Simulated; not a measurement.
Neutral fermium inside a hard spherical wall (all orbitals vanish at R), configuration held at [Rn] 5f12 7s2 and not refilled when levels cross. All-electron calculation, scalar-relativistic Kohn-Sham, PBE, spin-unpolarised, spherical densities, finite nucleus; Fermi nuclear charge, rms radius 5.89 fm (estimated from 0.836 A^(1/3) + 0.57 fm). Program: a radial shooting solver on a logarithmic mesh with Libxc functionals. Eigenvalues in eV, with the zero of energy where the potential of the charges vanishes at infinity; a dash marks a level that is unbound or too diffuse for the functional's potential to be trusted. A positive occupied level is held by the wall or, in an anion where self-interaction has pushed it up, behind a barrier. The pressure on the wall is -dE/dV.

R (bohr)  E (hartree)  kinetic (hartree)    e(6s)    e(6p)   e(5f)   e(7s)  e(7p, empty)  e(6d, empty)  pressure (GPa)
free      -34692.7354          42386.808  -59.793  -24.930  -5.007  -4.036        -0.838        -0.509               0
20        -34692.7354          42386.808  -59.793  -24.930  -5.007  -4.036        -0.836        -0.508        < 0.0001
12        -34692.7352          42386.811  -59.772  -24.909  -4.986  -4.020        -0.697        -0.453         0.00362
10        -34692.7338          42386.826  -59.680  -24.818  -4.895  -3.943        -0.407        -0.321          0.0393
8         -34692.7233          42386.906  -59.289  -24.433  -4.511  -3.575         0.540         0.153           0.433
7         -34692.7032          42387.030  -58.804  -23.960  -4.033  -3.036         1.712         0.732            1.50
5         -34692.4945          42388.035  -56.294  -21.594  -1.528   0.948         9.194         4.003            24.2
4         -34691.9641          42390.407  -52.728  -18.310   2.188   8.752        22.134         9.105             144
3.5       -34691.2109          42393.759  -49.047  -14.791   6.198  18.109        36.327        14.626             423
2.5       -34684.4609          42421.754  -28.817    7.792  29.236  80.528        119.12        48.436            6080
1.5       -34603.9873          42705.500   116.88   195.45  155.19  517.06        623.90        293.83          271000

Run times: 11 timed runs behind this took 0.2 to 0.27 s of wall time each (median 0.25 s), on one thread (processor not recorded).
